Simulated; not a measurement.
Program: an electronic-structure code. Geometries: PBE0-D4/def2-TZVP. ΔE: electronic, gas phase. CCSD(T)/CBS is the MP2 limit (def2-TZVPP, def2-QZVPP) plus CCSD(T) − MP2 in def2-TZVPP, frozen cores. For Ga, Se outer-core shells are correlated without core-valence functions, which leaves a few kJ/mol of doubt a bond. Scalar relativity is left out up to krypton. One conformer a species, not always the lowest.

`CC(F)(F)[SeH]` + `[NH2][GaH2]` → `[NH2][GaH][SeH]` + `CC(F)F`  (formal exchange of groups at the Se–C bond)

```tsv
species	HF/def2-SVP energy (Eh)
`CC(F)(F)[SeH]`	-2676.26041
`[NH2][GaH2]`	-1979.73891
`[NH2][GaH][SeH]`	-4379.34062
`CC(F)F`	-276.73014
```

Problem. Work out ΔE.

Solution. ΔE = (-4379.34062) + (-276.73014) − (-2676.26041) − (-1979.73891) = -0.07144 Eh = -187.6 kJ/mol. CCSD(T)/CBS gives -163.0 kJ/mol.

Problem. What do rigid-rotor, harmonic-oscillator terms from PBE0-D4/def2-TZVP frequencies (298.15 K, 1 bar) make of the CCSD(T)/CBS value? (An estimate is asked.)

Solution. The program gave: ΔZPE = +12.4 kJ/mol, ΔH = -150.3 kJ/mol, ΔS = 18 J/(mol·K), ΔG = -155.7 kJ/mol.

Largest T1 diagnostic among the species: 0.014.

Leaving LDA and LC-ωPBE aside and taking each functional with its dispersion term where it has one, the values, not all of them listed here, spread over 24.3 kJ/mol, from BHLYP-D4 to revPBE-D4. LDA lies +8.7 kJ/mol from PBE without D4. From r2SCAN to r2SCAN0 (25 % exact exchange), in def2-TZVPP and without D4, ΔE moves by −8.8 kJ/mol.

Wall times of runs on species here (6 to 9 atoms): revPBE-D4/def2-TZVPP single point (4 runs), 0.35 to 2.1 s each; BHLYP-D4/def2-TZVPP single point (4 runs), 0.45 to 3.7 s each; PBE0-D4/def2-TZVP relaxation (4 runs), 2.3 to 25 s each; PBE0-D4/def2-TZVP vibrational analysis (4 runs), 11 s to 1.9 min each. They ran on 2 to 4 threads of various AMD EPYC, Arm Neoverse and Intel Xeon processors (where recorded). Some hosts were shared, and the program was a development build.
